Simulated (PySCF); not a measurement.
Input for PySCF:
```python
from pyscf import gto, scf, dft, solvent

mol = gto.Mole()
mol.atom = '''
    C    -1.147702    0.016102    0.008280
    C     0.346977   -0.398340    0.108332
    N     1.347631    0.284483   -0.095182
    H    -1.655971   -0.624788   -0.725576
    H    -1.636937   -0.144614    0.979074
    H    -1.336153    1.071447   -0.286891
'''
mol.basis = '6-31g'
mol.charge = -1
mol.spin = 1
mol.verbose = 4
mol.build()

mf = dft.UKS(mol)
mf.xc = 'b3lyp'
mf = mf.PCM()
mf.with_solvent.method = 'IEF-PCM'
mf.with_solvent.eps = 7.4257
mf.kernel()
mf.analyze()
```

**Question.** What <S^2> does B3LYP/6-31G, IEF-PCM(tetrahydrofuran) (PySCF) give?

**Answer.** 0.753

**Question.** Estimate the total energy that B3LYP/6-31G, IEF-PCM(tetrahydrofuran) returns for this input.

**Answer.** -132.7299 Eh

**Question.** Estimate the HOMO energy that B3LYP/6-31G, IEF-PCM(tetrahydrofuran) returns for this input.

**Answer.** -0.89 eV

**Question.** Predict the number of basis functions from B3LYP/6-31G, IEF-PCM(tetrahydrofuran).

**Answer.** 33

**Question.** Predict the nuclear repulsion energy from B3LYP/6-31G, IEF-PCM(tetrahydrofuran).

**Answer.** 56.6709 Eh

These values belong to the state on which the SCF converged, which isn't shown to be the lowest.
